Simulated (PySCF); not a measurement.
Metal–ligand bonds in Zn(CH3)1–Y. All species are isolated molecules in the gas phase. One relaxed conformer stands for each flexible species; it need not be the lowest. Multiplicities are imposed; where one is given, others were not computed. Strings in code marks are SMILES.

All values below come from PBE-D3(BJ)/def2-TZVP // PBE-D3(BJ)/def2-SVP in PySCF 2.14.0. All candidates: neutral, multiplicity 1. 

```yaml
HOMO–LUMO gap: 3.58 eV
LUMO: -0.77 eV
HOMO: -4.35 eV
```

Task: Identify which member has these values.
A) [Zn(CH3)(OCH3)]
B) [Zn(CH3)(Br)]
C) [Zn(CH3)(N(CH3)2)]
D) [Zn(CH3)(SH)]

Result: C, [Zn(CH3)(N(CH3)2)]. The others give [Zn(CH3)(OCH3)]: 4.49 eV, -1.13 eV, -5.62 eV; [Zn(CH3)(SH)]: 4.79 eV, -1.12 eV, -5.91 eV; [Zn(CH3)(Br)]: 5.45 eV, -1.44 eV, -6.89 eV
